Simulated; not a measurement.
The gradient vanishes at this geometry of C2H7NSi.

```xyz
11

Si     0.0281     0.5788    -0.2079
C     -1.3080    -0.6323     0.3927
N     -2.5523    -0.3932     0.4754
C      1.7280    -0.1940    -0.1584
H     -0.3315     0.9960    -1.5919
H     -0.0375     1.7881     0.6595
H     -1.0031    -1.6411     0.7034
H     -2.7727     0.5597     0.1730
H      1.7730    -1.0789    -0.7976
H      1.9907    -0.4950     0.8586
H      2.4854     0.5117    -0.5068
```
Charge 0, spin multiplicity 1.

### Question
Is this stationary point a minimum or a saddle point for PBE0/def2-TZVP, restricted? Give the evidence from the Hessian.

### Answer
First-order saddle, 85i cm⁻¹. Harmonic wavenumbers (cm⁻¹): 85i, 147, 153, 334, 426, 572 (the lowest ones). The lowest imaginary mode moves mainly H7, H8. Stepping along it and relaxing lowers the energy by 1.03 kcal/mol: the bonds are kept (that point against this one: another conformation, C–Si–C–N torsions 121° against 180°), and the point group is then C1 (minimum). Another start of this set ends 15.7 kcal/mol lower than the final point (C=C[SiH2]N; C1).
